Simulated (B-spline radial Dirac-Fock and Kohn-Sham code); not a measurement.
## Md⁵⁶⁺: scattering cross sections and density moments

System: the Md⁵⁶⁺ ion in the configuration [Kr] 4d9.

Input file task.json (cfg lists n, l and occupation; rrms is the nuclear radius in fm):

```json
{"items": [{
  "Z": 101,
  "q": 56,
  "cfg": [[1, 0, 2], [2, 0, 2], [2, 1, 6], [3, 0, 2], [3, 1, 6], [3, 2, 10], [4, 0, 2], [4, 1, 6], [4, 2, 9]],
  "A": 258,
  "rrms": 5.8921,
  "do": ["scatter"],
  "s": [0.0, 0.08, 0.1, 0.12, 0.15, 0.19, 0.23, 0.28, 0.34, 0.41, 0.5, 0.61, 0.75, 0.91, 1.12, 1.36, 1.66, 2.03, 2.48, 3.02, 3.69, 4.51, 5.5],
  "pz": [0, 0.1, 0.2, 0.3, 0.4, 0.5, 0.6, 0.8, 1.0, 1.2, 1.4, 1.6, 1.8, 2.0, 2.5, 3.0, 4.0, 5.0, 7.0, 10.0, 15.0, 20.0, 30.0, 40.0, 60.0, 100.0],
  "hv_scatter": [2000, 8047.8, 10000, 17479.3, 50000, 100000, 500000, 1000000]
}]}
```

Run with: `python xray_run.py task.json out`

These are calculated numbers from a radial atomic solver; the model is configuration-average Dirac-Fock orbitals.

* Sum of ⟨r⟩: 7.304 bohr
* Sum of ⟨r²⟩: 1.805 bohr²
* Sum of ⟨1/r⟩: 829.30 per bohr
* Langevin diamagnetic susceptibility: -1.43 × 10⁻⁶ cm³/mol
* Lamb shielding (α²/3)Σ⟨1/r⟩: 14720 ppm

Coherent scattering is the Thomson cross section weighted by f₀², without anomalous dispersion; incoherent scattering is Klein-Nishina weighted by S. The Lamb formula is the non-relativistic shielding expression. Electron correlation is left out. A dash stands where the photon energy is too low for the impulse approximation behind that column.

```
hν (keV)  coherent (b)  incoherent (b)  incoherent per electron (b)
       2          1337               –                            –
  8.0478          1197               –                            –
      10          1127               –                            –
 17.4793         842.1               –                            –
      50         277.5           11.60                        0.258
     100         100.1           14.78                        0.328
     500         6.254           12.15                        0.270
    1000         1.696           9.232                        0.205
```

Incoherent scattering overtakes coherent scattering between 100 and 500 keV.
